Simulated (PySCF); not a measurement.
Species: C7H13NOSi.
Numbering: `[CH3:1][CH2:2][Si@H:3]1[C:4](=[O:5])[CH:6]=[C:7]1[N:8]([CH3:9])[CH3:10]`

NICS = −σ at a ghost point: NICS(0) at the centroid of the ring atoms, NICS(1) 1 Å to either side along the normal of their mean plane, zz for the tensor component along that normal. Level: GIAO PBE0/pcSseg-1 (PySCF, non-relativistic, gas phase) on the GFN2-xTB geometry, one conformer.

Ring bond lengths (Å), with Mayer bond orders in brackets: Si3–C4 1.945 (0.86), C4–C6 1.440 (1.10), C6–C7 1.375 (1.48), C7–Si3 1.918 (0.83).

Task: Give the NICS values of each ring in ppm.

Result: 
```json
{"ring": "Si3–C4–C6–C7", "type": "4-membered ring with Si; formal bonds 1 double, 3 single", "NICS(0)": "-0.1", "NICS(1), two faces": "-3.8 / -3.8", "NICS(1)zz, two faces": "-0.2 / -0.4", "rms pucker (Å)": "0.00", "centre to ring atoms, mean (Å)": "1.17"}
```

Task: What do they say, and how far can they be read as aromaticity?

Result: 
- Si3–C4–C6–C7: mean NICS(1)zz -0.3 ppm, near zero. Si3 has four or more neighbours, and the NICS criterion for π rings isn't applied.

Task: What field does 7.05 T along the ring normal induce along that normal at the first NICS(1) probe listed for ring Si3–C4–C6–C7, 1 Å off the ring?

Result: NICSzz × B0 = -0.2 ppm × 7.05 T = -1 μT, against the applied field.

Shape of the structure used: `[CH3:1][CH2:2][Si@H:3]1[C:4](=[O:5])[CH:6]=[C:7]1[N:8]([CH3:9])[CH3:10]`: C1–C2–Si3–C4 -36°, C6–C7–N8–C9 -179°.

Run time: the PBE0/pcSseg-1 NMR shielding run behind this (23 atoms in its input) took 74 s of wall time on one thread of Arm Neoverse V1, with a peak memory of 1.1 GiB. The machine was shared with other jobs.
